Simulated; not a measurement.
Consider the formal exchange of groups at a C–O bond: `O/C=C\F` + `[CH3][InH2]` → `[CH3][InH]/[CH]=C\F` + H₂O.

Gas-phase electronic energies from the program, PBE0-D4/def2-TZVP geometries. CBS: MP2 limit from def2 TZ/QZ plus the TZ coupled-cluster correction, frozen cores. This one scheme is used for every species. Double bonds are as drawn, so ΔE can hold a change between cis and trans. Functionals use def2-TZVPP. def2 core potentials past Kr. For In outer-core shells are correlated without core-valence functions, which leaves a few kJ/mol of doubt a bond. One conformer a species, not always the lowest.

`O/C=C\F`:

Cartesian coordinates in Å:
```
O 1.418 -0.035 0.549
C 0.257 -0.562 0.108
C -0.793 0.128 -0.309
F -0.751 1.479 -0.313
H 1.355 0.926 0.511
H 0.236 -1.643 0.116
H -1.722 -0.292 -0.662
```

`[CH3][InH2]`:

Z-matrix (Å, degrees):
```
C
In 1 2.153
H 1 1.091 2 110.7
H 1 1.090 2 111.6 3 122.1
H 1 1.093 2 109.1 3 -118.2
H 2 1.731 1 120.0 3 40.5
H 2 1.730 1 120.8 3 -140.1
```

`[CH3][InH]/[CH]=C\F`:

```xyz
11

C     1.278   -1.174   -1.125
In    1.055    0.567    0.109
C    -0.839    1.097    0.959
C    -1.951    0.408    0.783
F    -2.002   -0.713    0.040
H     0.332   -1.706   -1.211
H     2.031   -1.840   -0.699
H     1.620   -0.882   -2.120
H     2.364    1.634    0.489
H    -0.952    1.978    1.583
H    -2.935    0.631    1.189
```

H₂O:

```xyz
3

O    -0.116   -0.295   -0.226
H    -0.392   -0.105    0.673
H     0.508    0.400   -0.447
```

```tsv
level	ΔE (kJ/mol)
RPA@PBE/def2-TZVPP	-75.4
HF/def2-TZVPP	-58.3
```

What does CCSD(T)/CBS give? (Best estimate.)

The calculation gave: -84.3 kJ/mol. The listed levels differ from it by 8.9, 26.0 kJ/mol.

Largest T1 diagnostic among the species: 0.013.

In def2-TZVPP, CCSD(T) changes the Hartree–Fock value by −21.4 kJ/mol (the triples alone add −2.5 kJ/mol) and MP2 changes it by −33.7 kJ/mol. At CCSD(T), def2-SVP lies +28.3 kJ/mol from the extrapolated value and def2-TZVPP +4.5 kJ/mol. Leaving LDA and LC-ωPBE aside and taking each functional with its dispersion term where it has one, the values, not all of them listed here, spread over 19.1 kJ/mol, from PBE-QIDH to B97M-V. LDA lies +9.4 kJ/mol from PBE without D4.

CCSD(T)/CBS has its own doubt, a few kJ/mol and more with outer-core shells, so smaller differences from it don't rank the levels.

Wall-clock times of runs on species here (3 to 11 atoms): CCSD(T)/def2-SVP single point (4 runs), 0.15 to 11 s each; PBE0-D4/def2-TZVPP single point (4 runs), 0.2 to 4.2 s each; LC-wPBE/def2-TZVPP single point (3 runs), 1.9 to 3.7 s each; PBE0-D4/def2-TZVP relaxation (4 runs), 0.8 s to 2.5 min each; CCSD(T)/def2-TZVPP single point (4 runs), 0.3 s to 5.1 min each; PBE0-D4/def2-TZVP vibrational analysis (4 runs), 0.8 s to 3.4 min each. They ran on 2 to 4 threads of Arm Neoverse V1 (where recorded). Some hosts were shared with other jobs. The program was a development build.
